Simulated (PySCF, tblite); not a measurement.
Isomers of C2H7F3NSi2 (doublet state). Computed values, GFN2-xTB/tblite, gas phase, harmonic and unscaled. Against measured fundamentals such values can be off by several per cent, at times by over 20. Modes of hydrogen on silicon can be 10 to 20 % off. One conformer each. Open shells enter through the occupations alone, without spin polarisation, and single modes of such species can be off by tens of per cent.

Electronic energies: B3LYP/pcH-1 single points on the GFN2-xTB geometries (PySCF, gas phase).

```json
{"SMILES": "C[Si@H](N[SiH2])C(F)(F)F", "electronic energy, lowest = 0 (kJ/mol)": "0.0"}
{"SMILES": "FC(F)(F)CN[SiH2][SiH2]", "electronic energy, lowest = 0 (kJ/mol)": "120.1"}
{"SMILES": "FC(F)(F)C[N][SiH2][SiH3]", "electronic energy, lowest = 0 (kJ/mol)": "189.0"}
{"SMILES": "FC(F)(F)[CH]N[SiH2][SiH3]", "electronic energy, lowest = 0 (kJ/mol)": "127.5"}
{"SMILES": "C[Si](N[SiH3])C(F)(F)F", "electronic energy, lowest = 0 (kJ/mol)": "4.7"}
```

How do GFN2-xTB zero-point energies change the relative energies?

```json
{"SMILES": "C[Si@H](N[SiH2])C(F)(F)F", "ZPE (kJ/mol)": "233.6", "of it from modes above 1550 cm⁻¹": "116.0", "electronic (kJ/mol)": "0.0", "with ZPE, lowest = 0 (kJ/mol)": "0.0", "lowest mode (cm⁻¹)": "20", "rings": "0"}
{"SMILES": "C[Si](N[SiH3])C(F)(F)F", "ZPE (kJ/mol)": "233.6", "of it from modes above 1550 cm⁻¹": "115.7", "electronic (kJ/mol)": "4.7", "with ZPE, lowest = 0 (kJ/mol)": "4.7", "lowest mode (cm⁻¹)": "24", "rings": "0"}
{"SMILES": "FC(F)(F)CN[SiH2][SiH2]", "ZPE (kJ/mol)": "231.9", "of it from modes above 1550 cm⁻¹": "108.0", "electronic (kJ/mol)": "120.1", "with ZPE, lowest = 0 (kJ/mol)": "118.4", "lowest mode (cm⁻¹)": "26", "rings": "0"}
{"SMILES": "FC(F)(F)[CH]N[SiH2][SiH3]", "ZPE (kJ/mol)": "217.6", "of it from modes above 1550 cm⁻¹": "106.2", "electronic (kJ/mol)": "127.5", "with ZPE, lowest = 0 (kJ/mol)": "111.6", "lowest mode (cm⁻¹)": "12i", "rings": "0"}
{"SMILES": "FC(F)(F)C[N][SiH2][SiH3]", "ZPE (kJ/mol)": "221.1", "of it from modes above 1550 cm⁻¹": "102.1", "electronic (kJ/mol)": "189.0", "with ZPE, lowest = 0 (kJ/mol)": "176.5", "lowest mode (cm⁻¹)": "36", "rings": "0"}
```

The zero-point energies span 16.0 kJ/mol, from `FC(F)(F)[CH]N[SiH2][SiH3]` to `C[Si](N[SiH3])C(F)(F)F`. Slightly imaginary modes are left out of the zero-point energy: `FC(F)(F)[CH]N[SiH2][SiH3]` 12.3i cm⁻¹. The lowest isomer stays, but the order above it changes.

And how do the electronic energies of GFN2-xTB itself compare?

`C[Si@H](N[SiH2])C(F)(F)F` 1.9; `C[Si](N[SiH3])C(F)(F)F` 0.0; `FC(F)(F)CN[SiH2][SiH2]` 40.1; `FC(F)(F)[CH]N[SiH2][SiH3]` 62.6; `FC(F)(F)C[N][SiH2][SiH3]` 45.4 kJ/mol, lowest = 0. Against the energies above, taken from the same isomer `C[Si@H](N[SiH2])C(F)(F)F`, the largest difference is 145.5 kJ/mol.

Wall times with 15 atoms in the input: PySCF (5 runs), 1.9 to 2.7 min each. They ran on one thread of various Arm Neoverse processors. Each time covers all that its run computed. The hosts were shared, so the times are rough.
